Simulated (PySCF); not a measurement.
C4H7NOSi.
Numbering: `[CH2:1]=[CH:2][O:3][SiH2:4][CH2:5][C:6]#[N:7]` (hydrogens: H8, H9 on C1; H10 on C2; H11, H12 on Si4; H13, H14 on C5)

Theory: PBE0-D3(BJ)/def2-SVP geometry optimisation, gas phase in PySCF.

(1) What internal coordinates does the optimisation give?

Answers

(1) 
| bond | length (pm) | order |
| --- | --- | --- |
| C1=C2 | 133.5 | double |
| C2–O3 | 135.1 | single |
| O3–Si4 | 167.8 | single |
| Si4–C5 | 189.1 | single |
| C5–C6 | 144.7 | single |
| C6≡N7 | 115.8 | triple |
| C1–H8 | 109.0 | single |
| C1–H9 | 109.4 | single |
| C2–H10 | 109.5 | single |
| Si4–H11, Si4–H12 | 148.9 | single |
| C5–H13, C5–H14 | 110.2 | single |

Bonds in one row agree within 1 pm and their mean is given. Orders are formal, as drawn. A selection of angles:
| angle | degrees |
| --- | --- |
| C2–C1–H8 | 119.6 |
| C2–C1–H9 | 122.8 |
| H8–C1–H9 | 117.6 |
| C1–C2–O3 | 126.7 |
| C1–C2–H10 | 121.7 |
| O3–C2–H10 | 111.6 |
| C2–O3–Si4 | 127.6 |
| O3–Si4–C5 | 102.3 |
| O3–Si4–H11 | 111.0 |
| C5–Si4–H11 | 110.7 |
| H11–Si4–H12 | 110.8 |
| Si4–C5–C6 | 112.2 |
| Si4–C5–H13 | 108.6 |
| Si4–C5–H14 | 108.4 |
| C6–C5–H13 | 110.0 |
| H13–C5–H14 | 107.3 |
| C5–C6–N7 | 178.0 |

Torsions: C1–C2–O3–Si4 -1° (synperiplanar); C2–O3–Si4–C5 -179° (antiperiplanar); O3–Si4–C5–C6 180° (antiperiplanar).

The 7 heavy atoms lie in one plane (0.008 Å rms). Si4 (oxygen-bound silicon) is distorted tetrahedral (angles from 102.3° to 111.0°). The 2 C–C bonds span 1.335 Å (C1=C2, drawn double) to 1.447 Å (C5–C6, drawn single), a spread of 0.112 Å. Of the pairs four or more bonds apart, Si4···H9 is among the closest relative to their van der Waals radii: 2.89 Å, 88 % of the sum of Bondi's values.

Point group: Cs (tolerance 0.08 Å). PBE0-D3(BJ)/def2-SVP frequencies: not computed here. One conformer, not necessarily the lowest.

Run time: the PBE0-D3(BJ)/def2-SVP geometry optimisation behind this (14 atoms in its input) needed 90 s (wall time) on one thread of Arm Neoverse N1, with a peak memory of 0.52 GiB. The host was shared with other jobs, which can slow a run.
